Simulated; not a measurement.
Ra III, configuration [Rn].

All-electron calculation, scalar-relativistic Kohn-Sham, PBE, spin-polarised, spherical densities, point nucleus. Program: a radial shooting solver on a logarithmic mesh with Libxc functionals.

Energy parts (eV):
| part | energy |
|---|---|
| total | -679570.03 |
| kinetic | 786319.68 |
| electron-nucleus | -1708791.69 |
| Hartree | 254765.46 |
| exchange-correlation | -11863.49 |

Orbitals (lengths in bohr, moments of r in powers of bohr; <r^-3> diverges for s and p1/2):
\begin{tabular}{lrrrrr}
orbital & occ. & eigenvalue (eV) & <r^4> & <1/r> & <r^-3> \\ \hline
1s & 2 & -104256.6 & 2.466e-07 & 113.8 & - \\
2s & 2 & -19169.90 & 0.00003452 & 26.77 & - \\
2p & 6 & -16145.71 & 0.00003024 & 22.83 & 39440 \\
3s & 2 & -4764.539 & 0.001224 & 9.896 & - \\
3p & 6 & -3915.388 & 0.001420 & 8.773 & 9402 \\
3d & 10 & -3130.188 & 0.001092 & 8.180 & 1084 \\
4s & 2 & -1178.362 & 0.02546 & 4.297 & - \\
4p & 6 & -900.6643 & 0.03485 & 3.815 & 2409 \\
4d & 10 & -604.7630 & 0.04480 & 3.443 & 250.5 \\
4f & 14 & -284.9581 & 0.05759 & 3.086 & 54.32 \\
5s & 2 & -254.8840 & 0.5043 & 1.892 & - \\
5p & 6 & -172.0385 & 0.8439 & 1.634 & 526.9 \\
5d & 10 & -81.5948 & 1.972 & 1.322 & 42.32 \\
6s & 2 & -47.2441 & 13.96 & 0.7812 & - \\
6p & 6 & -28.6593 & 33.80 & 0.6207 & 76.86 \\
7s & 0 & -12.5921 & 411.7 & 0.3215 & - \\
5f & 0 & -8.2425 & 116.4 & 0.6026 & 2.010 \\
\end{tabular}

The highest occupied level is 6p at -28.659 eV. For comparison, the ionisation energy in NIST's Atomic Spectra Database is 31 eV (theoretical). In exact Kohn-Sham theory the highest level is minus the ionisation energy, but local and semilocal functionals leave it too shallow, through self-interaction and a potential that decays too fast; potentials with the right tail come closer.

Beside tabulated values, note that scalar-relativistic runs lack spin-orbit coupling.

Timing: the calculation behind this took 0.38 s on one thread (processor not recorded).
